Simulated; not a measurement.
A geometry optimisation was started from the structure below. W(O)2F2 (intended: SMILES [O]=[W](=[O])([F])[F]), every atom displaced at random, sigma 0.10 A.

```xyz
5

W     -0.0157     0.0686     0.1800
O      1.2823    -0.4063    -1.1153
O      0.5173    -0.0943     1.6874
F     -0.4990     1.5328    -0.4791
F     -1.2849    -1.1008    -0.2729
```
Charge 0, spin multiplicity 1.

The numbers are results of PBE/def2-TZVP with def2 ECPs, restricted as run, not measurements.

After 6 energy evaluations the energy has fallen by 53.5 kcal/mol and the intended bonds are there. The end point (C2v): minimum.

Final geometry:
Bonds (Å): W1–O2 1.715, W1–O3 1.715, W1–F4 1.868, W1–F5 1.868; angles (°): O2–W1–O3 106.4, O2–W1–F4 108.9, O2–W1–F5 108.9, O3–W1–F4 108.9, O3–W1–F5 108.9, F4–W1–F5 114.4.

Spin–orbit coupling is left out, which matters for heavy atoms. Bonds are judged by distance (1.2 times the sum of covalent radii, 1.32 for bridging hydrogen, 1.5 where pieces are held stiffly; atoms across a flat four-ring of two O, N, S or halogen bridges, and doubly bridged s-block atoms, are not joined).
